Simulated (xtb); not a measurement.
xtb input (GFN1-xTB):

```bash
xtb mol.xyz --gfn 1 --opt tight --chrg 0 --uhf 0
```
mol.xyz:
```
2

Zn    -0.00000000    -0.00000000    -1.70988717
Zn     0.00000000     0.00000000     1.70988717
```

Output:

```
           -------------------------------------------------
          |                Calculation Setup                |
           -------------------------------------------------

molecular fragmentation (1/2 indicates fragments):
12
# atoms in fragment 1/2:     1     1
 fragment masses (1/2) :       65.38       65.38
CMA distance (Bohr)    :   6.462
constraining FC (au)   :  0.0500

           -------------------------------------------------
          |                 G F N 1 - x T B                 |
           -------------------------------------------------

        Reference                      10.1021/acs.jctc.7b00118
      * Hamiltonian:
        H0-scaling (s, p, d)           1.850000    2.250000    2.000000
        zeta-weighting                 0.000000
      * Dispersion:
        s8                             2.400000
        a1                             0.630000
        a2                             5.000000
        s9                             0.000000
      * Repulsion:
        kExp                           1.500000
        rExp                           1.000000
      * Coulomb:
        alpha                          2.000000
        third order                    atomic
        anisotropic                    false
      * Halogen bond correction:
        rad-scale                      1.300000
        damping                        0.440000

          ...................................................
          :                      SETUP                      :
          :.................................................:
          :  # basis functions                   8          :
          :  # atomic orbitals                   8          :
          :  # shells                            4          :
          :  # electrons                         4          :
          :  # halogen bonds                     0          :
          :  max. iterations                   250          :
          :  Hamiltonian                  GFN1-xTB          :
          :  restarted?                      false          :
          :  GBSA solvation                  false          :
          :  PC potential                    false          :
          :  electronic temp.          300.0000000     K    :
          :  accuracy                    1.0000000          :
          :  -> integral cutoff          0.2500000E+02      :
          :  -> integral neglect         0.1000000E-07      :
          :  -> SCF convergence          0.1000000E-05 Eh   :
          :  -> wf. convergence          0.2000000E-04 e    :
          :  Broyden damping             0.4000000          :
          :  net charge                          0          :
          :  unpaired electrons                  0          :
          ...................................................

 iter      E             dE          RMSdq      gap      omega  full diag
[...]
         #    Occupation            Energy/Eh            Energy/eV
      -------------------------------------------------------------
         1        2.0000           -0.4486115             -12.2073
         2        2.0000           -0.3965267             -10.7900 (HOMO)
         3                         -0.2520923              -6.8598 (LUMO)
         4                         -0.2520923              -6.8598
         5                         -0.0916104              -2.4928
         6                          0.0690439               1.8788
         7                          0.0690439               1.8788
         8                          0.7711562              20.9842
      -------------------------------------------------------------
                  HL-Gap            0.1444344 Eh            3.9303 eV
             Fermi-level           -0.3243095 Eh           -8.8249 eV

 SCC (total)                   0 d,  0 h,  0 min,  0.001 sec
 SCC setup                      ...        0 min,  0.000 sec ( 42.403%)
 Dispersion                     ...        0 min,  0.000 sec (  1.167%)
 classical contributions        ...        0 min,  0.000 sec (  0.359%)
 integral evaluation            ...        0 min,  0.000 sec ( 20.249%)
 iterations                     ...        0 min,  0.000 sec ( 12.107%)
 molecular gradient             ...        0 min,  0.000 sec ( 18.276%)
 printout                       ...        0 min,  0.000 sec (  4.311%)

         :::::::::::::::::::::::::::::::::::::::::::::::::::::
         ::                     SUMMARY                     ::
         :::::::::::::::::::::::::::::::::::::::::::::::::::::
         :: total energy              -1.693204092290 Eh    ::
         :: gradient norm              0.000000202603 Eh/a0 ::
         :: HOMO-LUMO gap              3.930259101733 eV    ::
         ::.................................................::
         :: SCC energy                -1.694002577647 Eh    ::
         :: -> electrostatic           0.000004960078 Eh    ::
         :: repulsion energy           0.001324017660 Eh    ::
         :: dispersion energy         -0.000525532304 Eh    ::
         :: halogen bond corr.         0.000000000000 Eh    ::
         :: add. restraining           0.000000000000 Eh    ::
         :: total charge              -0.000000000000 e     ::
         :::::::::::::::::::::::::::::::::::::::::::::::::::::

           -------------------------------------------------
          |                Property Printout                |
           -------------------------------------------------

    * Orbital Energies and Occupations

         #    Occupation            Energy/Eh            Energy/eV
      -------------------------------------------------------------
         1        2.0000           -0.4486115             -12.2073
         2        2.0000           -0.3965267             -10.7900 (HOMO)
         3                         -0.2520923              -6.8598 (LUMO)
         4                         -0.2520923              -6.8598
         5                         -0.0916104              -2.4928
         6                          0.0690439               1.8788
         7                          0.0690439               1.8788
         8                          0.7711562              20.9842
      -------------------------------------------------------------
                  HL-Gap            0.1444344 Eh            3.9303 eV
             Fermi-level           -0.3243095 Eh           -8.8249 eV

  Mulliken/CM5 charges         n(s)   n(p)   n(d)
     1Zn    0.00000  0.00000   1.670  0.330  0.000
     2Zn   -0.00000 -0.00000   1.670  0.330  0.000

Wiberg/Mayer (AO) data.
largest (>0.10) Wiberg bond orders for each atom

 ---------------------------------------------------------------------------
     #   Z sym  total        # sym  WBO       # sym  WBO       # sym  WBO
 ---------------------------------------------------------------------------
     1  30 Zn   1.061 --     2 Zn   1.061
     2  30 Zn   1.061 --     1 Zn   1.061
 ---------------------------------------------------------------------------

Topologies differ in total number of bonds
Writing topology from bond orders to xtbtopo.mol

 dipole moment from electron density (au)
     X       Y       Z
  -0.0000   0.0000  -0.0000  total (Debye):    0.000

           -------------------------------------------------
          |                Geometry Summary                 |
           -------------------------------------------------

      molecular mass/u    :      130.7555651
   center of mass at/Å    :        0.0000000       0.0000000       0.0000000
  moments of inertia/u·Å² :        0.0000000E+00   0.2086213E+03   0.2086213E+03
rotational constants/cm⁻¹ :             Infinity   0.8080496E-01   0.8080496E-01

 * 1 selected distances

     #   Z          #   Z                                           value/Å
     0   0          0   0                                         0.0000000 (max)

 * 0 distinct bonds (by element types)

   Z      Z             #   av. dist./Å        max./Å        min./Å

optimized geometry written to: xtbopt.xyz

           -------------------------------------------------
          | TOTAL ENERGY               -1.693204092290 Eh   |
          | GRADIENT NORM               0.000000202603 Eh/α |
          | HOMO-LUMO GAP               3.930259101733 eV   |
           -------------------------------------------------

------------------------------------------------------------------------
------------------------------------------------------------------------
 total:
 SCF:
Note: The following floating-point exceptions are signalling: IEEE_DIVIDE_BY_ZERO IEEE_DENORMAL
normal termination of xtb
 ANC optimizer:
```
